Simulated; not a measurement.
Sb+, 50 electrons, occupied as [Kr] 4d10 5s2 5p1 6s1 (not the ground configuration). Calculated with a radial shooting solver on a logarithmic mesh with Libxc functionals: scalar-relativistic Kohn-Sham, PBE, spin-polarised, spherical densities, finite nucleus; open shells are filled with parallel spins first (spin-orbit coupling, left out, can overturn this in heavy ions); Fermi nuclear charge, rms radius 4.6802 fm.

Normalised radial functions P(r) = r R(r), r in bohr:

r         4p down
0.00115    0.0014
0.001571   0.0024
0.002129   0.0040
0.002908   0.0070
0.003941   0.0119
0.005384   0.0206
0.007356   0.0352
0.009969   0.0585
0.01362    0.0965
0.01846    0.1522
0.02522    0.2318
0.03417    0.3269
0.04669    0.4203
0.06327    0.4583
0.08644    0.3669
0.1172     0.0927
0.16      -0.3319
0.2169    -0.6599
0.2963    -0.5720
0.4048     0.0672
0.5487     0.8628
0.7496     1.2488
1.016      1.0043
1.388      0.4985
1.881      0.1558
2.57       0.0262
3.482      0.0022
4.758      0.0001
6.448      0.0000
8.809      0.0000
11.94      0.0000
16.31      0.0000

4p down: eigenvalue -114.40 eV, 2 radial nodes at r = 0.126, 0.395 bohr, <r> = 0.852 bohr, 90 % of the charge inside 1.25 bohr.

Run time: the run behind this took 0.27 s on one thread (processor not recorded).
